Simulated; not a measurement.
`O=C1OC1[SiH3]` → `O=C1CO1` + `[SiH2]`  (silylene formation by 1,1-elimination)

Calculated with an electronic-structure code (gas phase, PBE0-D4/def2-TZVP geometries, no zero-point term in ΔE). CCSD(T)/CBS adds triple-zeta CCSD(T) − MP2 to the extrapolated MP2 energy (def2 sets, frozen cores). This one scheme is used for every species. Functionals use def2-TZVPP.

Task: Is it downhill or uphill in electronic energy at CCSD(T)/CBS, and by how much? (Best estimate.)

Result: the program gave: Uphill: ΔE = +231.0 kJ/mol.

Task: What do these levels give: PBE-D4, revPBE-D4, BLYP-D4, r2SCANh-D4, BHLYP-D4, r2SCAN, r2SCAN0, BHLYP, CAM-B3LYP, HF/def2-SVP, MP2/def2-SVP, CCSD(T)/def2-SVP? (An estimate is asked.)

Result: The calculation gave: PBE-D4 234.4, revPBE-D4 229.8, BLYP-D4 218.9, r2SCANh-D4 250.2, BHLYP-D4 233.6, r2SCAN 248.6, r2SCAN0 247.6, BHLYP 224.1, CAM-B3LYP 226.6, HF/def2-SVP 204.3, MP2/def2-SVP 235.2, CCSD(T)/def2-SVP 214.8 kJ/mol.

Largest T1 diagnostic among the species: 0.017.

The D4 term adds +11.7 kJ/mol with B3LYP and +6.3 kJ/mol with PBE0; it sums over pairs of atoms, weighted by their polarisabilities, and B3LYP, whose exchange is more repulsive, gets the larger term. Leaving LDA and LC-ωPBE aside and taking each functional with its dispersion term where it has one, the values, not all of them listed here, spread over 31.6 kJ/mol, from BLYP-D4 to r2SCAN-D4. LDA lies +32.6 kJ/mol from PBE without D4. From BLYP to BHLYP (50 % exact exchange), in def2-TZVPP and without D4, ΔE moves by +20.3 kJ/mol.

B3LYP here is the variant with VWN-RPA as its local correlation; programs differ in this.

Wall-clock times of runs on species here (3 to 9 atoms): BLYP-D4/def2-TZVPP single point (3 runs), 0.25 to 2.9 s each; PBE-D4/def2-TZVPP single point (3 runs), 0.3 to 3.5 s each; r2SCAN-D4/def2-TZVPP single point (3 runs), 0.55 to 6.5 s each; PBE0-D4/def2-TZVP vibrational analysis (3 runs), 0.9 s to 3 min each. They ran on 2 threads of Arm Neoverse V1 or Intel Xeon at 2.6 GHz (where recorded). Some hosts were shared with other jobs. The program was a development build.
